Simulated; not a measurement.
Consider the ligand exchange at the In–C bond: `O=[C]([SeH])[InH][OH]` + `CNC` → `C[N](C)[InH][OH]` + `O=C[SeH]`.

Computed with an electronic-structure code on PBE0-D4/def2-TZVP structures; ΔE is electronic, products minus reactants. CCSD(T)/CBS adds triple-zeta CCSD(T) − MP2 to the extrapolated MP2 energy (def2 sets, frozen cores). Functionals use def2-TZVPP. B3LYP here is the variant with VWN-RPA as its local correlation; programs differ in this. def2 core potentials past Kr. For In, Se outer-core shells are correlated without core-valence functions, which leaves a few kJ/mol of doubt a bond. Scalar relativity is left out up to krypton. One conformer a species, not always the lowest.

`O=[C]([SeH])[InH][OH]`:

Cartesian coordinates in Å:
```
O -1.578 -0.330 -0.472
C -0.506 0.152 -0.666
Se -0.064 1.131 -2.306
In 1.103 -0.033 0.864
O 0.312 -1.071 2.353
H -1.387 0.969 -2.933
H 2.719 0.490 0.992
H -0.600 -1.309 2.169
```

`CNC`:

```xyz
10

C     0.110   -0.602    1.042
N     0.294    0.595    0.254
C    -0.040    0.404   -1.138
H     0.320   -0.393    2.093
H     0.818   -1.368    0.711
H    -0.902   -1.037    0.970
H    -0.261    1.348    0.640
H     0.660   -0.308   -1.586
H     0.060    1.347   -1.679
H    -1.059    0.014   -1.307
```

`C[N](C)[InH][OH]`:

Z-matrix (Å, degrees):
```
C
N 1 1.440
H 1 1.092 2 110.8
H 1 1.101 2 111.5 3 120.2
H 1 1.101 2 111.5 3 -120.2
C 2 1.437 1 113.4 3 180.0
In 2 1.999 1 121.7 3 0.0
H 6 1.102 2 111.8 1 -59.8
H 6 1.102 2 111.8 1 59.8
H 6 1.093 2 111.3 1 -180.0
O 7 1.992 2 106.0 1 -0.1
H 7 1.698 2 129.1 1 -179.9
H 11 0.959 7 113.8 2 -179.8
```

`O=C[SeH]`:

Cartesian coordinates in Å:
```
O -1.171 1.046 0.836
C -0.365 0.512 0.144
Se 0.270 -1.280 0.462
H 0.097 0.984 -0.742
H 1.169 -1.262 -0.699
```

```tsv
level	ΔE (kJ/mol)	difference from CCSD(T)/CBS
PBE-D4	-4.9	16.0
r2SCANh-D4	-10.0	10.9
BHLYP-D4	-13.1	7.8
CAM-B3LYP-D4	-15.1	5.8
ωB97X-V	-15.8	5.1
ωB97M-V	-12.9	8.0
PBE	-2.9	18.0
PBE0	-7.3	13.6
B3LYP	-5.8	15.1
LC-ωPBE	-17.4	3.5
HF/def2-SVP	-14.6	6.3
MP2/def2-SVP	-19.5	1.4
CCSD(T)/def2-SVP	-17.8	3.1
MP2/def2-TZVPP	-21.6	-0.7
HF/CBS(def2)	-15.2	5.7
CCSD/CBS(def2)	-22.1	-1.2
CCSD(T)/CBS	-20.9	0
```

Largest T1 diagnostic among the species: 0.017.

Leaving LDA and LC-ωPBE aside and taking each functional with its dispersion term where it has one, the values spread over 10.8 kJ/mol, from ωB97X-V to PBE-D4. LDA lies −10.4 kJ/mol from PBE without D4. In def2-TZVPP, CCSD(T) changes the Hartree–Fock value by −3.6 kJ/mol (the triples alone add +1.2 kJ/mol) and MP2 changes it by −7.7 kJ/mol.

CCSD(T)/CBS has its own doubt, a few kJ/mol and more with outer-core shells, so smaller differences from it don't rank the levels.

Wall-clock times of runs on species here (5 to 13 atoms): PBE-D4/def2-TZVPP single point (4 runs), 1.7 to 9 s each on 2 to 4 threads, plus one NVIDIA H100 GPU for one of the runs; LC-wPBE/def2-TZVPP single point (3 runs), 1.7 to 10 s each on 2 to 4 threads, plus one NVIDIA H100 GPU for one of the runs; B97M-V/def2-TZVPP single point (4 runs), 1.9 to 26 s each on 2 to 4 threads, plus one NVIDIA H100 GPU for one of the runs; PBE0-D4/def2-TZVP vibrational analysis (4 runs), 60 s to 6.2 min each on 2 to 4 threads, plus one NVIDIA H100 GPU for one of the runs. They ran on various AMD EPYC and Arm Neoverse processors (where recorded). Some hosts and some GPUs were shared, so the times are rough. The program was a development build.
